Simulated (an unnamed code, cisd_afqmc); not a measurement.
Species: CSi, charge 0, triplet. CSi (SMILES [Si]=[C], triplet).
B3LYP-D3(BJ)/def2-TZVP minimum from the unnamed code:
```xyz
2

Si     0.0000     0.0000    -0.5141
C      0.0000     0.0000     1.1995
```
Charge 0, spin multiplicity 3.

Atomisation energy term by term, kcal/mol (programs: unnamed code, cisd_afqmc). UHF or UKS for unpaired electrons; spin-orbit terms are left out. Cores are frozen in correlated methods. Rows without X2C or -DK are non-relativistic. AFQMC/CISD: phaseless, guided by CISD from CCSD amplitudes; bars are statistical, one sigma. Outlying blocks are dropped, and bars are widened where a walk drifts. Over all cases where full CI ran beside it in this data, AFQMC minus full CI had a median of +0.1 mEh and passed +0.4 mEh in a tenth of the cases. CBS(X,Y): correlation extrapolated as X^-3, Hartree-Fock from the larger set (Q,5: extrapolated as (X+1)exp(-9√X)). A bracket is a step between two methods taken in the basis named. '+ core + X2C': CCSD(T) terms for core correlation (cc-pwCVTZ, 1s frozen past Ne) and scalar relativity (cc-pVTZ-DK). The UHF reference of CSi ([C]=[Si], triplet) is spin-contaminated (<S^2> up to 0.53 over the pure value in the sets run).

```tsv
term	basis	kcal/mol
Hartree-Fock	CBS(cc-pV(Q+d)Z,cc-pV(5+d)Z)	61.96
CCSD correlation	CBS(cc-pV(Q+d)Z,cc-pV(5+d)Z)	32.31
(T)	CBS(cc-pV(Q+d)Z,cc-pV(5+d)Z)	6.08
CCSDT(Q) - CCSD(T)	cc-pV(5+d)Z	2.10
CCSDTQ - CCSDT(Q)	cc-pV(D+d)Z	-0.05
core correlation	cc-pwCVTZ	0.71
scalar relativity	X2C, cc-pVTZ-DK	-0.14
minus zero-point energy	B3LYP-D3(BJ)/def2-TZVP, harmonic	-1.40
sum: D0		101.6
```

The step beyond CCSD(T) by other levels: CCSDTQ in cc-pV(D+d)Z 2.08; AFQMC/CISD in cc-pV(D+d)Z -0.07 ± 0.23; CCSDT(Q) in cc-pV(D+d)Z 2.13; CCSDT(Q) in cc-pV(T+d)Z 2.13; CCSDT(Q) in cc-pV(Q+d)Z 2.12 kcal/mol.
